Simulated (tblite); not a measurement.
C5H6N2.
SMILES with atom numbers: `[NH2:1][c:2]1[cH:3][cH:4][cH:5][n:6][cH:7]1` (hydrogens: H8, H9 on N1; H10 on C3; H11 on C4; H12 on C5; H13 on C7)

Computed with GFN2-xTB (tblite), gas phase: L-BFGS steps from a force-field or distance-geometry start until the largest atomic force falls under 0.01 eV/Å.

At the end of the run (lengths in Å): N6–C7 1.316, C5–N6 1.323, C3–C4 1.382, C2–C7 1.400, N1–C2 1.375, C4–C5 1.387, C4–H11 1.079, C5–N6–C7 118.6°, C3–C2–C7 117.0°, N1–C2–C7 121.3°, N1–C2–C3 121.6°, H8–N1–C2–C3 -163°.

**Question.** These geometries were met on the way; a selection of coordinates is given. Order them by energy above the end point, lowest first.
A. N6–C7 1.320, C5–N6 1.324, C3–C4 1.385, C2–C7 1.411, N1–C2 1.375, C4–C5 1.391, C4–H11 1.085, C5–N6–C7 118.7°, C3–C2–C7 115.7°, N1–C2–C7 123.1°, N1–C2–C3 121.2°, H8–N1–C2–C3 -175°
B. N6–C7 1.318, C5–N6 1.323, C3–C4 1.385, C2–C7 1.401, N1–C2 1.369, C4–C5 1.387, C4–H11 1.080, C5–N6–C7 118.7°, C3–C2–C7 117.3°, N1–C2–C7 121.6°, N1–C2–C3 121.0°, H8–N1–C2–C3 -170°
C. N6–C7 1.316, C5–N6 1.324, C3–C4 1.380, C2–C7 1.401, N1–C2 1.366, C4–C5 1.384, C4–H11 1.078, C5–N6–C7 119.1°, C3–C2–C7 116.3°, N1–C2–C7 122.2°, N1–C2–C3 121.4°, H8–N1–C2–C3 -174°
D. N6–C7 1.309, C5–N6 1.324, C3–C4 1.375, C2–C7 1.425, N1–C2 1.369, C4–C5 1.405, C4–H11 1.087, C5–N6–C7 119.0°, C3–C2–C7 114.8°, N1–C2–C7 123.4°, N1–C2–C3 121.7°, H8–N1–C2–C3 -175°
E. N6–C7 1.360, C5–N6 1.348, C3–C4 1.407, C2–C7 1.390, N1–C2 1.398, C4–C5 1.372, C4–H11 1.093, C5–N6–C7 116.3°, C3–C2–C7 117.4°, N1–C2–C7 122.6°, N1–C2–C3 120.0°, H8–N1–C2–C3 -175°

**Answer.** B (0.010 eV), C (0.019 eV), A (0.034 eV), D (0.057 eV), E (0.139 eV).

```csv
step,E above end (eV),"rms distance from the end, all atoms (Å)",largest force (eV/Å),rms shift of all bonds from the end (Å)
11,0.010,0.032,0.146,0.002
5,0.019,0.048,0.146,0.003
2,0.034,0.054,0.289,0.005
1,0.057,0.055,1.140,0.010
0,0.139,0.058,2.101,0.019
```

Rows stand in the order of the answer.

Timing: the GFN2-xTB geometry optimisation behind this (13 atoms in its input) took 0.14 s of wall time on one thread of Arm Neoverse V2, with a peak memory of 0.18 GiB. The host was shared with other jobs.
